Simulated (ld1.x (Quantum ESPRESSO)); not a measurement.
## PBE PAW dataset for Rb, non-relativistic all-electron reference.

The input file (ld1.x (Quantum ESPRESSO) 7.5):

```
&input
   title='Rb', zed=37., rel=0, dft='PBE', iswitch=3,
   config='[Kr] 4d0 4f-2 5s0 5p0',
   nld=4, rlderiv=3.20, eminld=-5.0, emaxld=5.0, deld=0.02
 /
 &inputp
   pseudotype=3, lpaw=.true., tm=.true., lloc=3,
   nlcc=.true., new_core_ps=.true., rcore=1.95,
   which_augfun='PSQ', rmatch_augfun_nc=.true.,
   file_pseudopw='Rb.UPF', file_wfcaegen='ae.wfc', file_wfcncgen='nc.wfc', file_beta='beta', file_chi='chi', file_wfcusgen='us.wfc'
 /
7
4S  1  0   2.00   0.00  1.95  2.70  0.0
5S  2  0   0.00   0.00  1.95  2.70  0.0
4P  2  1   6.00   0.00  2.75  2.95  0.0
5P  3  1   0.00   0.00  2.75  2.95  0.0
4D  3  2   0.00   0.00  2.50  2.95  0.0
4D  3  2   0.00   4.40  2.50  2.95  0.0
4F  4  3  -2.00   0.35  2.40  2.40  0.0
 &test
   configts(1)='4s2 4p6 4d0 5s0 5p0'
 /
```

Command:

```bash
ld1.x < Rb.in > Rb.out
```

Output (shortened: banner, matrices, multipoles, cross overlaps and the repeated all-electron block are left out):

```
Program LD1 v.7.5
     --------------------------- All-electron run ----------------------------

     Rb

     atomic number is 37.00
     dft =PBE   lsd =0 sic =0 latt =0  beta=0.20 tr2=1.0E-14
     Exchange-correlation= PBE
                           (   1   4   3   4   0   0   0)
     mesh =1219 r(mesh) = 100.89517 a.u. xmin = -7.00 dx = 0.01250
     1 Ry =  13.60569312 eV

     n l     nl                  e(Ry)          e(Ha)          e(eV)
     1 0     1S 1( 2.00)     -1084.0065      -542.0033    -14748.6600
     2 0     2S 1( 2.00)      -143.1877       -71.5939     -1948.1683
     2 1     2P 1( 6.00)      -130.0461       -65.0231     -1769.3675
     3 0     3S 1( 2.00)       -21.5164       -10.7582      -292.7453
     3 1     3P 1( 6.00)       -16.7746        -8.3873      -228.2306
     4 0     4S 1( 2.00)        -2.6809        -1.3404       -36.4752
     4 1     4P 1( 6.00)        -1.5912        -0.7956       -21.6496
     3 2     3D 1(10.00)        -8.2315        -4.1158      -111.9959
     4 2     4D 1( 0.00)        -0.2843        -0.1421        -3.8678
     5 0     5S 1( 0.00)        -0.4356        -0.2178        -5.9260
     5 1     5P 1( 0.00)        -0.2642        -0.1321        -3.5943

     final scf error:  6.8E-15 reached in  26 iterations

     Etot =   -5879.145038 Ry,   -2939.572519 Ha,  -79989.843215 eV

     Ekin =    5875.932372 Ry,    2937.966186 Ha,   79946.132670 eV
     Encl =  -14020.430112 Ry,   -7010.215056 Ha, -190757.669554 eV
     Eh   =    2463.538494 Ry,    1231.769247 Ha,   33518.148752 eV
     Exc  =    -198.185793 Ry,     -99.092897 Ha,   -2696.455083 eV

     normalization and overlap integrals

     s(1S/1S) =  1.000000  <r> =   0.0413  <r2> =    0.0023  r(max) =   0.0274
     s(2S/2S) =  1.000000  <r> =   0.1822  <r2> =    0.0391  r(max) =   0.1536
     s(2P/2P) =  1.000000  <r> =   0.1569  <r2> =    0.0301  r(max) =   0.1211
     s(3S/3S) =  1.000000  <r> =   0.5218  <r2> =    0.3125  r(max) =   0.4614
     s(3P/3P) =  1.000000  <r> =   0.5235  <r2> =    0.3201  r(max) =   0.4500
     s(4S/4S) =  1.000000  <r> =   1.4819  <r2> =    2.5025  r(max) =   1.2861
     s(4P/4P) =  1.000000  <r> =   1.7215  <r2> =    3.4303  r(max) =   1.4392
     s(3D/3D) =  1.000000  <r> =   0.5236  <r2> =    0.3355  r(max) =   0.3922
     s(4D/4D) =  1.000000  <r> =   3.5715  <r2> =   15.7675  r(max) =   2.5259
     s(5S/5S) =  1.000000  <r> =   4.3531  <r2> =   21.4217  r(max) =   3.8155
     s(5P/5P) =  1.000000  <r> =   5.5936  <r2> =   35.7202  r(max) =   4.7783

     ------------------------ End of All-electron run ------------------------

     --------------------- Generating PAW atomic setup --------------------

      Generating local pot.: lloc=3, matching radius rcloc =   2.4000

      Computing core charge for nlcc:

       r > 1.97 : true rho core
      Core charge pseudized with two Bessel functions
      Integrated core pseudo-charge :   0.31
      Wfc-us  4S rcutus= 2.689  Estimated cut-off energy=     7.73 Ry
      Wfc-us  5S rcutus= 2.689  Estimated cut-off energy=    15.93 Ry
      Wfc-us  4P rcutus= 2.972  Estimated cut-off energy=     9.68 Ry
      Wfc-us  5P rcutus= 2.972  Estimated cut-off energy=    18.33 Ry
      Wfc-us  4D rcutus= 2.972  Estimated cut-off energy=    12.66 Ry
      Wfc-us  4D rcutus= 2.972  Estimated cut-off energy=    16.07 Ry

     Required augmentation: PSQ   radius:    2.950000

     Q pseudized with Bessel functions
     Expected ecutrho=      86.0323 due to l1=  0   l2=  2

     Estimated PAW energy = -236.278687 Ryd

     ------------------- End of pseudopotential generation -------------------

     Computing logarithmic derivative in   3.18309
     Computing logarithmic derivative in   3.18309
     Computing the partial wave expansion
     R is outside the sphere for l=    0 j= 0.00
     R is outside the sphere for l=    0 j= 0.00
     R is outside the sphere for l=    1 j= 0.00
     R is outside the sphere for l=    1 j= 0.00
     R is outside the sphere for l=    2 j= 0.00
     R is outside the sphere for l=    2 j= 0.00
       no projector for channel:   3

     ---------------------- Testing the pseudopotential ----------------------

     Rb

     atomic number is 37.00   valence charge is  9.00
     dft = SLA  PW   PBX  PBC   lsd =0 sic =0 latt =0  beta=0.20 tr2=1.0E-14
     mesh =1219 r(mesh) = 100.89517 xmin = -7.00 dx = 0.01250

     n l     nl             e AE (Ry)        e PS (Ry)    De AE-PS (Ry)
     1 0     4S   1( 2.00)       -2.68088       -2.68088       -0.00000
     2 1     4P   1( 6.00)       -1.59121       -1.59121        0.00000
     3 2     4D   1( 0.00)       -0.28428       -0.28428        0.00000
     2 0     5S   1( 0.00)       -0.43555       -0.43555       -0.00000
     3 1     5P   1( 0.00)       -0.26418       -0.26418        0.00000

     eps = 1.2E-17  iter =  1

     Etot =   -5879.145038 Ry,   -2939.572519 Ha,  -79989.843215 eV
     Etotps =  -236.278687 Ry,    -118.139344 Ha,   -3214.735312 eV

     Ekin =      73.402637 Ry,      36.701318 Ha,     998.693749 eV
     Encl =    -146.295470 Ry,     -73.147735 Ha,   -1990.451276 eV
     Ehrt =      34.799939 Ry,      17.399970 Ha,     473.477297 eV
     Ecxc =    -198.185793 Ry,     -99.092897 Ha,   -2696.455083 eV
     (Ecc =      -0.171254 Ry,      -0.085627 Ha,      -2.330034 eV)

     ---------------------- End of pseudopotential test ----------------------
```

The ghost test of this file was not conclusive. Its overlap operator is not positive definite in a basis up to 400 Ry (lowest eigenvalue p -0.24), so the file is unfit for use: the generalised eigenproblem breaks down once the basis is large enough, and its test numbers describe a broken file.

Generation and configuration tests took about 0.85 s on one core of a shared server CPU.
